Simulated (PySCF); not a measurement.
## Computed structure and properties of [Re(CH3)6]+

System: [Re(CH3)6]+ (singlet; a saddle point, relaxed within its symmetry); start: displaced along the imaginary mode (C3v). Method: PySCF 2.14.0, RKS PBE, Re def2-SVP with ECP60, C def2-SVP, H def2-SVP; non-relativistic Hamiltonian with scalar-relativistic core potentials where named; density fitting; no spin-orbit coupling.

Input of the relaxation:

```python
mol = gto.M(atom='''
Re     0.00000     0.00000     0.04406
C      1.71810    -0.11136     1.25471
H      2.45174     0.73803     1.25079
H      1.16102    -0.07525     2.26197
H      2.33595    -1.04835     1.25079
C     -0.76261     1.54360     1.25471
H     -1.86502     1.75425     1.25079
H     -0.51534     1.04310     2.26197
H     -0.26008     2.54717     1.25079
C     -0.95549    -1.43224     1.25471
H     -0.58671    -2.49228     1.25079
H     -0.64568    -0.96785     2.26197
H     -2.07587    -1.49882     1.25079
C      1.53769    -0.09967    -1.48346
H      1.51901    -0.09845    -2.61025
H      2.11968     0.79281    -1.07714
H      1.99960    -1.05980    -1.07714
C     -0.68253     1.38152    -1.48346
H     -0.67424     1.36473    -2.61025
H     -1.74643     1.43929    -1.07714
H     -0.08198     2.26161    -1.07714
C     -0.85516    -1.28185    -1.48346
H     -0.84477    -1.26628    -2.61025
H     -0.37324    -2.23210    -1.07714
H     -1.91762    -1.20180    -1.07714''',
    basis={'Re': 'def2-SVP', 'C': 'def2-SVP', 'H': 'def2-SVP'},
    ecp={'Re': 'def2-SVP'},
    charge=1, spin=0)
mf = dft.RKS(mol, xc='PBE')
mf.grids.atom_grid = (50, 194)
mf = mf.density_fit()  # fitting sets: Re def2-universal-JKFIT, C def2-universal-JKFIT, H def2-universal-JKFIT
mf.conv_tol = 1e-08; mf.max_cycle = 55
mf.kernel(dm0)  # dm0: converged density of the start geometry
# quasi-Newton relaxation in Cartesian coordinates to a largest gradient under 0.00045 Eh/bohr, steps kept in the point group
```

Run from Python with OMP_NUM_THREADS=4; the lines above give its settings. Where DIIS fails, smearing, a level shift and second-order steps follow.
It took 120 s on 4 threads of Arm Neoverse V2, with other jobs on the host, from the converged density of the start.

Course of the relaxation:

| step | energy above end (eV) | largest force component within the symmetry (eV/Å) |
| --- | --- | --- |
| 0 | 1.1586 | 0.958 |
| 1 | 0.6092 | 0.918 |
| 2 | 0.2654 | 1.196 |
| 3 | 0.0637 | 0.933 |
| 4 | 0.0102 | 0.400 |
| 5 | 0.0021 | 0.110 |
| 6 | 0.0003 | 0.022 |
| 7 | 0.0000 | 0.032 |
| 8 | 0.0000 | 0.020 |

Relaxed geometry (C3v):

```xyz
25

Re    0.0000    0.0000    0.2401
C     1.8109   -0.1174    1.2441
H     2.4868    0.7467    1.0907
H     1.4215   -0.0921    2.2910
H     2.3696   -1.0615    1.0907
C    -0.8038    1.6270    1.2441
H    -1.8900    1.7803    1.0907
H    -0.6310    1.2771    2.2910
H    -0.2655    2.5828    1.0907
C    -1.0071   -1.5096    1.2441
H    -0.5967   -2.5269    1.0907
H    -0.7905   -1.1850    2.2910
H    -2.1040   -1.5214    1.0907
C     1.5091   -0.0978   -1.3348
H     1.1465   -0.0743   -2.3737
H     2.1777    0.7672   -1.1515
H     2.0605   -1.0419   -1.1515
C    -0.6698    1.3558   -1.3348
H    -0.5089    1.0301   -2.3737
H    -1.7533    1.5024   -1.1515
H    -0.1279    2.3054   -1.1515
C    -0.8393   -1.2580   -1.3348
H    -0.6376   -0.9558   -2.3737
H    -0.4244   -2.2696   -1.1515
H    -1.9326   -1.2635   -1.1515
```

| contact | Å |
| --- | --- |
| Re1–C2 (CH3) | 2.074 |
| Re1–C6 (CH3) | 2.074 |
| Re1–C10 (CH3) | 2.074 |
| Re1–C14 (CH3) | 2.183 |
| Re1–C18 (CH3) | 2.183 |
| Re1–C22 (CH3) | 2.183 |

On the finer grid (75, 302):

```json
{"HOMO": "-11.35 eV", "LUMO": "-8.17 eV", "Dipole about the centre of mass": "1.09 D", "Set of Mulliken populations of Re1 outside the core potential": "s 2.77, p 6.41, d 5.75, f 0.07", "D3(BJ) dispersion energy (not in the energies)": "-0.709 eV"}
```

```json
{"atom": "Re1", "Mulliken (e)": "0.00", "Löwdin (e)": "-0.04", "spin (e)": "0.00"}
{"atom": "C2", "Mulliken (e)": "-0.23", "Löwdin (e)": "-0.08", "spin (e)": "0.00"}
{"atom": "H3", "Mulliken (e)": "0.13", "Löwdin (e)": "0.09", "spin (e)": "0.00"}
{"atom": "H4", "Mulliken (e)": "0.14", "Löwdin (e)": "0.09", "spin (e)": "0.00"}
{"atom": "H5", "Mulliken (e)": "0.13", "Löwdin (e)": "0.09", "spin (e)": "0.00"}
{"atom": "C6", "Mulliken (e)": "-0.23", "Löwdin (e)": "-0.08", "spin (e)": "0.00"}
{"atom": "H7", "Mulliken (e)": "0.13", "Löwdin (e)": "0.09", "spin (e)": "0.00"}
{"atom": "H8", "Mulliken (e)": "0.14", "Löwdin (e)": "0.09", "spin (e)": "0.00"}
{"atom": "H9", "Mulliken (e)": "0.13", "Löwdin (e)": "0.09", "spin (e)": "0.00"}
{"atom": "C10", "Mulliken (e)": "-0.23", "Löwdin (e)": "-0.08", "spin (e)": "0.00"}
{"atom": "H11", "Mulliken (e)": "0.13", "Löwdin (e)": "0.09", "spin (e)": "0.00"}
{"atom": "H12", "Mulliken (e)": "0.14", "Löwdin (e)": "0.09", "spin (e)": "0.00"}
{"atom": "H13", "Mulliken (e)": "0.13", "Löwdin (e)": "0.09", "spin (e)": "0.00"}
{"atom": "C14", "Mulliken (e)": "-0.13", "Löwdin (e)": "-0.03", "spin (e)": "0.00"}
{"atom": "H15", "Mulliken (e)": "0.09", "Löwdin (e)": "0.05", "spin (e)": "0.00"}
{"atom": "H16", "Mulliken (e)": "0.11", "Löwdin (e)": "0.07", "spin (e)": "0.00"}
{"atom": "H17", "Mulliken (e)": "0.11", "Löwdin (e)": "0.07", "spin (e)": "0.00"}
{"atom": "C18", "Mulliken (e)": "-0.13", "Löwdin (e)": "-0.03", "spin (e)": "0.00"}
{"atom": "H19", "Mulliken (e)": "0.09", "Löwdin (e)": "0.05", "spin (e)": "0.00"}
{"atom": "H20", "Mulliken (e)": "0.11", "Löwdin (e)": "0.07", "spin (e)": "0.00"}
{"atom": "H21", "Mulliken (e)": "0.11", "Löwdin (e)": "0.07", "spin (e)": "0.00"}
{"atom": "C22", "Mulliken (e)": "-0.13", "Löwdin (e)": "-0.03", "spin (e)": "0.00"}
{"atom": "H23", "Mulliken (e)": "0.09", "Löwdin (e)": "0.05", "spin (e)": "0.00"}
{"atom": "H24", "Mulliken (e)": "0.11", "Löwdin (e)": "0.07", "spin (e)": "0.00"}
{"atom": "H25", "Mulliken (e)": "0.11", "Löwdin (e)": "0.07", "spin (e)": "0.00"}
```

On the grid (50, 194), as all that follows. Harmonic modes: 3 unstable, so a saddle point once the symmetry is let go (counted below −25 cm⁻¹); lowest -120 cm⁻¹ (negative: unstable), highest 3148 cm⁻¹, zero-point energy 5.788 eV.

Taking off one CH3 (charge -1, singlet; the rest: singlet) in vacuum, both parts rigid, costs 17.17 eV; the small basis without counterpoise inflates it. Most of it is the attraction of opposite charges; other ways to part are cheaper, and one spin state was tried for the rest.

Rigid scan of CH3 along the line from its metal, all other atoms held (where the atom bridges, its other bond changes as well):

(distance to C2 (Å), energy (eV)): (1.77, 1.095), (1.87, 0.412), (1.97, 0.088), (2.07, 0.000), (2.17, 0.065), (2.27, 0.224), (2.47, 0.687), (2.77, 1.453), (3.17, 2.316), (3.67, 3.042)

One start shape was tried, so this needn't be the lowest isomer.
